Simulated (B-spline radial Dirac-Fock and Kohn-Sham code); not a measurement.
## Scattering functions of Cf²⁵⁺

System: Cf²⁵⁺, [Xe] 4f14 5d5.

Calculated with a radial finite-basis atomic code, using relativistic Hartree-Fock (Dirac-Fock) wave functions, averaged over the configuration. f₀ is the Fourier transform of the spherical electron density, S the Waller-Hartree incoherent function, and s = sin θ/λ. The electron scattering factor follows from the Mott-Bethe formula f_e = 0.023934 Å⁻¹·(Z − f₀)/s².

```csv
s (Å⁻¹),f₀,S,f_e (Å)
0,73.000,0.000,–
0.08,72.532,0.386,95.241
0.1,72.272,0.600,61.578
0.12,71.956,0.856,43.287
0.14,71.586,1.154,32.254
0.17,70.935,1.672,22.415
0.2,70.173,2.268,16.651
0.24,68.998,3.165,12.051
0.29,67.305,4.415,8.736
0.35,65.001,6.045,6.447
0.41,62.477,7.750,5.058
0.5,58.449,10.339,3.786
0.59,54.348,12.882,3.001
0.71,49.086,16.148,2.322
0.85,43.571,19.759,1.803
1.01,38.249,23.570,1.402
1.21,32.883,27.735,1.064
1.45,27.773,31.890,0.799
1.73,23.058,35.983,0.599
2.07,18.832,40.367,0.442
2.47,15.642,44.947,0.323
2.96,13.333,49.720,0.231
3.54,11.354,54.061,0.165
```

f₀ starts at the number of electrons, 73, and has fallen to half at s ≈ 1.08 Å⁻¹. The sum of ⟨r²⟩ over the electrons is 9.981 bohr². For an ion f_e diverges as s goes to zero, because of the net charge.
